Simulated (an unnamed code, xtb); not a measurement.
One start relaxed at several levels (xtb for GFN2-xTB, else the unnamed code in def2-TZVP; the unnamed code runs restricted): C2H8OSi (intended: SMILES CO[SiH2]C), torsions set: C1-O2-Si3-C4 = 60 deg, H5-C1-O2-Si3 = 0 deg, O2-Si3-C4-H10 = 180 deg.

```xyz
12

C     -1.5151     0.0491     0.8821
O     -0.2671    -0.2731     1.4431
Si     0.8116    -0.7426     0.1720
C      1.0129     0.6641    -1.0400
H     -1.5072    -0.0736    -0.2244
H     -1.7274     1.1176     1.0916
H     -2.3366    -0.5452     1.3418
H      2.1273    -1.1232     0.7112
H      0.2430    -1.8994    -0.5350
H      1.7047     0.3558    -1.8505
H      0.0251     0.9210    -1.4746
H      1.4289     1.5496    -0.5175
```
Charge 0, spin multiplicity 1.

Bonds are judged by distance (1.2 times the sum of covalent radii, 1.32 for bridging hydrogen, 1.5 where pieces are held stiffly; atoms across a flat four-ring of two O, N, S or halogen bridges, and doubly bridged s-block atoms, are not joined).

```csv
level,first stationary point,lowering from it (kcal/mol),final structure,point group,C–O bonds (Å),C–Si bonds (Å),O–Si bonds (Å),lowest mode (cm⁻¹),"rough cost (core-s, shared machine)"
GFN2-xTB,minimum,0.0,same bonds,C1,1.394,1.902,1.625,88,-
PBE,minimum,0.0,same bonds,C1,1.423,1.877,1.665,78,400
B3LYP (VWN5),minimum,0.0,same bonds,C1,1.417,1.872,1.650,75,800
```

GFN2-xTB: Another start of this set ends 0.90 kcal/mol lower at this level (same bonds; that end against this one: sorted bond angles differing by up to 13°; C–O–Si–C torsions 180° against 58°; Cs).
PBE: Another start of this set ends 0.63 kcal/mol lower at this level (same bonds; that end against this one: another conformation, C–O–Si–C torsions 180° against 68°; Cs).
B3LYP (VWN5): Another start of this set ends 0.68 kcal/mol lower at this level (same bonds; that end against this one: another conformation, C–O–Si–C torsions 180° against 70°; Cs).
